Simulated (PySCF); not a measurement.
Work out the structure from these simulated measurements.

Formula: C4H8O3Si.

- Rotational structure: rotational constants A, B, C: 4.773, 1.101, 0.967 GHz [GFN2-xTB]
- 13C NMR: chemical shifts (computed TMS as zero) by class: 153.6 (1 C), 98.4 (1 C), 64.7 (2 C) ppm [GIAO PBE0/pcSseg-1]
- 1H NMR: chemical shifts (computed TMS as zero) by class: 6.51 (1 H), 4.75 (1 H), 4.50 (1 H), 4.46 (1 H), 4.33 (2 H), 4.14 (2 H) ppm [GIAO PBE0/pcSseg-1]
- Polarisability: 77.1 au [PBE0/def2-SVPD]
- Triplet: lowest triplet excitation (Tamm–Dancoff): 4.41 eV [TDA PBE0/def2-SVPD]
- UV, first state: lowest singlet excitation: 6.78 eV (183 nm, f = 0.087) [TDDFT PBE0/def2-SVPD]
- UV, strongest line: among the 6 lowest singlet transitions: S5 at 7.40 eV (168 nm, f = 0.104) [TDDFT PBE0/def2-SVPD]
- NMR, other nuclei: isotropic shieldings of nuclei other than C and H, by class: 192 (1 O), 293 (2 O), 387 (1 Si) ppm [GIAO PBE0/pcSseg-1]
- Dipole: 0.94 D [PBE0/def2-SVPD]

Electronic properties: PySCF, gas phase, density fitting. Levels stand in brackets. Isolated species at its GFN2-xTB geometry (one conformer only). NMR values are class means; diastereotopic atoms form classes of their own.

**Question.** Propose a structure and show how it fits.

**Answer.** Numbering: `[CH2:1]=[CH:2][O:3][SiH:4]1[O:5][CH2:6][CH2:7][O:8]1`. Its formula, C4H8O3Si, gives 2 degrees of unsaturation: 1 ring and 1 π bond in the structure found. 4 carbons fall into 3 classes; from least to most shielded: vinylic carbon bearing oxygen [C2] (153.6 ppm), terminal =CH2 carbon [C1] (98.4 ppm), ring sp3 carbon bound to oxygen [C6/C7] (64.7 ppm, 2 C). Hydrogen classes from least to most shielded: 1 H on a vinylic carbon bearing oxygen, C2 (6.51 ppm), 1 H on an oxygen-bound silicon, Si4 (4.75 ppm), 1 H on a terminal =CH2 carbon, C1 (4.50 ppm), 1 H on a terminal =CH2 carbon, C1 (4.46 ppm), 2 H on 2 like atoms (sp3 carbon bound to oxygen), C6/C7 (4.33 ppm), 2 H on 2 like atoms (sp3 carbon bound to oxygen), C6/C7 (4.14 ppm). The other shieldings belong to: 192 ppm, silyl ether oxygen [O3]; 293 ppm, silyl ether oxygen [O5/O8]; 387 ppm, oxygen-bound silicon [Si4]. The optimised geometry has point group C1 and is an asymmetric top. Structure: `C=CO[SiH]1OCCO1`. Computed isomers that give other values at the same levels: `C=C(OC)C(=O)O[SiH3]` (13C chemical shifts (computed TMS as zero) by class: 169.4 (1 C), 161.1 (1 C), 99.6 (1 C), 56.6 (1 C) ppm); `C=CO[SiH2]CC(=O)O` (13C chemical shifts (computed TMS as zero) by class: 179.2 (1 C), 156.6 (1 C), 94.7 (1 C), 21.3 (1 C) ppm); `O=C1CO[C@H](CO)[SiH2]1` (13C chemical shifts (computed TMS as zero) by class: 254.2 (1 C), 84.7 (1 C), 81.7 (1 C), 69.7 (1 C) ppm). The assignments are read from this structure; whether some other isomer fits the data as well wasn't checked.

Wall time of the runs with 16 atoms in the input: PBE0/pcSseg-1 NMR shielding (4 runs), 28 to 58 s each; TDDFT PBE0/def2-SVPD, 48 s. They ran on one thread of Arm Neoverse N1 or Arm Neoverse V2. The times give a sense of scale, and aren't a controlled comparison. The hosts were shared with other jobs, which can slow a run.
